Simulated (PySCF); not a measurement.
## The 21-electron isoelectronic series, non-relativistic

All values are computed (PySCF 2.14, energy differences of UHF-based or UKS calculations, no spin-orbit coupling). Each ion has its own even-tempered basis scaled to its charge (16s10p7d4f3g for the first); frozen: [Ne]. Ionisation energies in eV, correlation energies of the ion in mhartree.

| ion | configuration | UHF | LDA | PBE | PBE0 | r2SCAN | MP2 (outer shells) | E_corr MP2 | NIST (with spin-orbit, Breit and QED) |
| --- | --- | --- | --- | --- | --- | --- | --- | --- | --- |
| U(71+) | [Ar] 3d3 (4F) | 8650.4 | 8647.8 | 8648.3 | 8649.3 | 8651.5 | 8649.3 | -538.9 | 8830 ± 60 (t) |
| Np(72+) | [Ar] 3d3 (4F) | 8881.3 | 8878.6 | 8879.1 | 8880.1 | 8882.3 | 8880.2 | n/a | 9070 ± 70 (t) |
| Pu(73+) | [Ar] 3d3 (4F) | 9115.5 | 9112.7 | 9113.3 | 9114.3 | 9116.5 | 9114.4 | -547.7 | 9310 ± 90 (t) |
| Cm(75+) | [Ar] 3d3 (4F) | 9592.8 | 9589.9 | 9590.5 | 9591.5 | 9593.8 | 9591.6 | -548.6 | 9820 ± 100 (t) |
| Cf(77+) | [Ar] 3d3 (4F) | 10082.3 | 10079.3 | 10080.0 | 10081.0 | 10083.3 | 10081.1 | -557.3 | 10330 ± 120 (t) |
| No(81+) | [Ar] 3d3 (4F) | 11097.4 | 11094.1 | 11094.8 | 11095.9 | 11098.3 | 11096.0 | -560.7 | 11410 ± 160 (t) |
| Rf(83+) | [Ar] 3d3 (4F) | 11623.0 | 11619.6 | 11620.4 | 11621.5 | 11624.0 | 11621.6 | -569.4 | 11960 ± 190 (t) |
| Sg(85+) | [Ar] 3d3 (4F) | 12160.8 | 12157.2 | 12158.0 | 12159.2 | 12161.7 | 12159.3 | -571.6 | 12540 ± 220 (t) |
| Hs(87+) | [Ar] 3d3 (4F) | 12710.7 | 12707.0 | 12707.9 | 12709.1 | 12711.6 | 12709.2 | -574.1 | 13130 ± 250 (t) |

Q: Interpolate the row of Fm(79+).

A: configuration [Ar] 3d3 (4F); UHF 10583.8; LDA 10580.6; PBE 10581.4; PBE0 10582.4; r2SCAN 10584.8; MP2 (outer shells) 10582.5; E_corr MP2 -558.8; NIST (with spin-orbit, Breit and QED) 10860 ± 140 (t).

Each ion has its own basis, so a series isn't perfectly smooth.

NIST values marked (s) are semi-empirical, (t) theoretical. Open shells are high-spin determinants of the terms that Hund's rules give; for the heavier ions, far from LS coupling, these are not the ground levels.

All relativistic terms are absent from the calculated values; where these lie close to NIST, scalar and spin-orbit shifts of opposite sign can cancel.
